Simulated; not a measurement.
Reaction (ligand exchange at the Si–C bond): `N[SiH2][CH2][GeH3]` + H₂Se → `N[SiH2][SeH]` + `[CH3][GeH3]`

Isolated molecules relaxed with PBE0-D4/def2-TZVP; ΔE leaves out vibrations. CCSD(T)/CBS adds triple-zeta CCSD(T) − MP2 to the extrapolated MP2 energy (def2 sets, frozen cores). Functionals use def2-TZVPP. For Ge, Se outer-core shells are correlated without core-valence functions, which leaves a few kJ/mol of doubt a bond. Scalar relativity is left out up to krypton. One conformer a species, not always the lowest.

| level | ΔE (kcal/mol) |
| --- | --- |
| r2SCAN | -16.8 |
| CCSD/CBS(def2) | -15.7 |

Q: What does CCSD(T)/CBS give? (Best estimate.)

A: Computed: -15.6 kcal/mol. The listed levels differ from it by -1.2, -0.1 kcal/mol.

Largest T1 diagnostic among the species: 0.011.

In def2-TZVPP, CCSD(T) changes the Hartree–Fock value by +2.2 kcal/mol (the triples alone add +0.1 kcal/mol) and MP2 changes it by +1.3 kcal/mol. The D4 term adds +1.3 kcal/mol with B3LYP and +0.8 kcal/mol with PBE0; it sums over pairs of atoms, weighted by their polarisabilities, and B3LYP, whose exchange is more repulsive, gets the larger term.

B3LYP here is the variant with VWN-RPA as its local correlation; programs differ in this.

CCSD(T)/CBS has its own doubt, a few kJ/mol and more with outer-core shells, so smaller differences from it don't rank the levels.

Wall-clock times of runs on species here (3 to 13 atoms): PBE0-D4/def2-TZVPP single point (4 runs), 0.56 to 3.6 s each on 2 to 4 threads; PBE0-D4/def2-TZVP vibrational analysis (3 runs), 4.5 s to 2 min each on 2 threads. They ran on various AMD EPYC and Arm Neoverse processors (where recorded). Some hosts were shared with other jobs. The program was a development build.
